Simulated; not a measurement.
Reactions of CH8AlGaSi (`C[SiH]([AlH2])[GaH2]`).

Calculated with an electronic-structure code (gas phase, PBE0-D4/def2-TZVP geometries, no zero-point term in ΔE). CCSD(T)/CBS is the MP2 limit (def2-TZVPP, def2-QZVPP) plus CCSD(T) − MP2 in def2-TZVPP, frozen cores. This one scheme is used for every species. def2 core potentials past Kr. For Ga, Sb outer-core shells are correlated without core-valence functions, which leaves a few kJ/mol of doubt a bond. Scalar relativity is left out up to krypton. Each species was taken in one conformer, which may not be the lowest. Close contacts that the SMILES don't draw, and that count in the energies: Ga···S 2.78 Å in `C[SiH](S)[GaH2]`; H···Al 2.00 Å in `C[SiH]([AlH2])N[SiH3]`.

```csv
reaction,CCSD/CBS(def2) (eV)
`C[SiH]([AlH2])[GaH2]` + `[SbH3]` → `C[SiH]([AlH2])[SbH2]` + `[GaH3]`,-0.30
`C[SiH]([AlH2])[GaH2]` + `C[CH2][AlH2]` → `C[CH2][AlH][AlH2]` + `C[SiH2][GaH2]`,0.08
`C[SiH]([AlH2])[GaH2]` + `N[SiH2][SiH3]` → `[AlH2][NH][SiH2][SiH3]` + `C[SiH2][GaH2]`,-1.03
`C[SiH]([AlH2])[GaH2]` + H₂S → `C[SiH](S)[GaH2]` + `[AlH3]`,-0.47
`C[SiH]([AlH2])[GaH2]` + NH₃ → `C[SiH](N)[GaH2]` + `[AlH3]`,-0.29
`C[SiH]([AlH2])[GaH2]` + `N[SiH3]` → `C[SiH]([AlH2])N[SiH3]` + `[GaH3]`,-0.39
`C[SiH]([AlH2])[GaH2]` + `BBO` → `BB[O][AlH2]` + `C[SiH2][GaH2]`,-1.35
`C[SiH]([AlH2])[GaH2]` + H₂ → `C[SiH2][GaH2]` + `[AlH3]`,-0.10
```

Problem. Give the CCSD(T)/CBS values in the same order. (Estimate.)

Solution. Computed: -0.35, 0.11, -1.01, -0.50, -0.25, -0.39, -1.31, -0.02 eV.

Largest T1 diagnostic: 0.014, for `BB[O][AlH2]`.

Wall times of runs on species here (2 to 15 atoms): PBE0-D4/def2-TZVPP single point (19 runs), 0.05 to 7.5 s each on 2 to 4 threads, plus one NVIDIA H100 GPU for one of the runs; PBE0-D4/def2-TZVP vibrational analysis (16 runs), 0.15 s to 4.2 min each on 2 to 4 threads. They ran on various AMD EPYC and Arm Neoverse processors (where recorded). Some hosts and some GPUs were shared, and the program was a development build.
